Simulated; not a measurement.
One change: `C[NH][AlH][SiH3]` becomes `C[NH][AlH][SH]`.

PBE0-D4/def2-TZVP geometries, multiplicity 1. Each molecule was computed in one conformer, which needn't be the lowest.

```
                                                                                  property  `C[NH][AlH][SiH3]`
                                                       HOMO energy (B3LYP/def2-TZVPP) / eV               -6.76
                                        size of the dipole moment (ωB97M-V/def2-TZVPP) / D                1.58
                                            zero-point energy (PBE0-D4/def2-TZVP) / kJ/mol               225.1
ideal-gas entropy at 298 K and 1 bar (rigid rotor, harmonic PBE0-D4/def2-TZVP) / J/(mol·K)                 364
                                                         LUMO energy (PBE/def2-TZVPP) / eV               -1.88
                                                        HOMO energy (PBE0/def2-TZVPP) / eV               -6.98
```

(1) What does the change do to each property? (Best estimate.)

Answers

(1) Computed: 
```json
{"property": "HOMO energy (B3LYP/def2-TZVPP) / eV", "`C[NH][AlH][SH]`": "-6.69", "shift": "0.07"}
{"property": "size of the dipole moment (ωB97M-V/def2-TZVPP) / D", "`C[NH][AlH][SH]`": "2.26", "shift": "0.68"}
{"property": "zero-point energy (PBE0-D4/def2-TZVP) / kJ/mol", "`C[NH][AlH][SH]`": "185.6", "shift": "-39.5"}
{"property": "ideal-gas entropy at 298 K and 1 bar (rigid rotor, harmonic PBE0-D4/def2-TZVP) / J/(mol·K)", "`C[NH][AlH][SH]`": "344", "shift": "-20"}
{"property": "LUMO energy (PBE/def2-TZVPP) / eV", "`C[NH][AlH][SH]`": "-1.06", "shift": "0.82"}
{"property": "HOMO energy (PBE0/def2-TZVPP) / eV", "`C[NH][AlH][SH]`": "-6.92", "shift": "0.06"}
```

With PBE0 the HOMO rises by 0.06 eV and the LUMO rises by 0.82 eV, so the gap widens by about 0.76 eV. PBE moves the HOMO by 0.10 eV and ωB97M-V by 0.11 eV. The zero-point energy changes by -39.5 kJ/mol with -6 modes. Dipoles are sizes alone; their direction can turn. Modes under 60 cm⁻¹, often nearly free rotors, make the harmonic entropy too high.

Positive LUMOs are unbound, so they and the gaps depend on the basis.

B3LYP here is the variant with VWN-RPA as its local correlation; programs differ in this.

Wall times of runs on species here (10 to 12 atoms): PBE0-D4/def2-TZVPP single point (2 runs), 3.6 to 7.5 s each; B97M-V/def2-TZVPP single point (2 runs), 7 to 25 s each; wB97M-V/def2-TZVPP single point (2 runs), 8.5 to 29 s each; PBE0-D4/def2-TZVP relaxation (2 runs), 53 to 68 s each; PBE0-D4/def2-TZVP vibrational analysis (2 runs), 2.3 to 5.3 min each. They ran on 2 to 4 threads of Arm Neoverse N1 or Intel Xeon Platinum 8375C. The hosts were shared with other jobs. The program was a development build.
